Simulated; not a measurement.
H5NSi2Zn, SMILES `[ZnH][SiH]1N[SiH2]1`. Total charge 0; spin multiplicity 1.

```xyz
9

Zn   -0.323   -2.190    1.392
Si   -0.253    0.116    0.840
N    -0.760    0.580   -0.773
Si    0.914    0.950   -0.893
H    -0.325   -3.716    1.697
H    -0.657    1.083    1.910
H    -1.610    0.655   -1.303
H     1.723    0.140   -1.844
H     1.292    2.383   -1.025
```

What are the harmonic wavenumbers in cm⁻¹ at PBE0-D4/def2-TZVP (finite differences of forces, unscaled)? (An estimate is asked.)

The program gave: 79, 128, 241, 306, 418, 424, 478, 503, 562, 652, 661, 764, 777, 904, 963, 994, 1850, 2143, 2200, 2208, 3658.

Is this a minimum?

Yes, all 21 modes are real.

Give the ideal-gas thermochemistry at 298.15 K and 1 bar (rigid rotor, harmonic oscillator; point group C1, symmetry number 1).

Zero-point energy 125.1 kJ/mol; H(298) − E = 145.9 kJ/mol; entropy 350.7 J/(mol·K), of which translation 170.5, rotation 116.3, vibration 63.9; G(298) − E = 41.4 kJ/mol. Modes under 100 cm⁻¹ are hindered rotations or soft bends, so the harmonic entropy is rough.

Wall times of runs on this molecule (9 atoms): PBE0-D4/def2-TZVP relaxation, 48 s; PBE0-D4/def2-TZVP vibrational analysis, 2.2 min. They ran on 4 threads of Arm Neoverse V1. The hosts were shared with other jobs. The program was a development build.
